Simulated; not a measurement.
Input:

Input:
```yaml
crystal:
  periodic: [false, false, false]
  atoms:
    - {symbol: Sb, position_ang: [-0.00000000, -0.00000000, -0.03312522]}
    - {symbol: H, position_ang: [0.00000000, 0.00000000, 1.68938604]}
basis:
  gaussian:
    orbitals: def2-TZVP
hamiltonian:
  xc: {name: PBE}
magnetization: {spin_polarized: true, initial_magnetization: 2}
relax: {f_tol: 0.003, max_steps: 100}
```

Predict the final energy.

-240.80410 Eh (PBE/def2-TZVP). The basis has 56 functions.
